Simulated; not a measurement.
`[Br][SnH]([Br])[Br]`. The species carries charge 0 and has multiplicity 1. Sn takes the def2 core potential.

Z-matrix (Å, degrees):
```
Sn
Br 1 2.454
Br 1 2.454 2 108.1
Br 1 2.454 2 108.1 3 -116.8
H 1 1.696 2 110.8 3 121.6
```

(1) List the harmonic frequencies (cm⁻¹, unscaled) at PBE0-D4/def2-TZVP. (Best estimate.)

(2) Is this a minimum?

(3) Give the ideal-gas thermochemistry at 298.15 K and 1 bar (rigid rotor, harmonic oscillator; point group C3v, symmetry number 3).

(4) And at 400, 500, 600, 800 and 1000 K?

## Answers

(1) Computed: 71, 71, 94, 245, 277, 277, 547, 547, 1979.

(2) Yes, all 9 modes are real.

(3) Zero-point energy 24.6 kJ/mol; H(298) − E = 45.3 kJ/mol; entropy 380.3 J/(mol·K), of which translation 182.2, rotation 123.5, vibration 74.6; G(298) − E = -68.1 kJ/mol. Modes under 100 cm⁻¹ are hindered rotations or soft bends, so the harmonic entropy is rough.

(4) 
| T (K) | H − E (kJ/mol) | S (J/mol/K) | G − E (kJ/mol) |
| --- | --- | --- | --- |
| 400 | 54.6 | 407.2 | -108.3 |
| 500 | 64.1 | 428.4 | -150.1 |
| 600 | 73.9 | 446.2 | -193.8 |
| 800 | 93.8 | 474.9 | -286.1 |
| 1000 | 114.3 | 497.7 | -383.4 |

Wall-clock times of runs on this molecule (5 atoms): PBE0-D4/def2-TZVP relaxation, 1.7 min; PBE0-D4/def2-TZVP vibrational analysis, 4.9 min. They ran on 4 threads of Intel Xeon at 2.5 GHz. The hosts were shared, so the times are rough. The program was a development build.
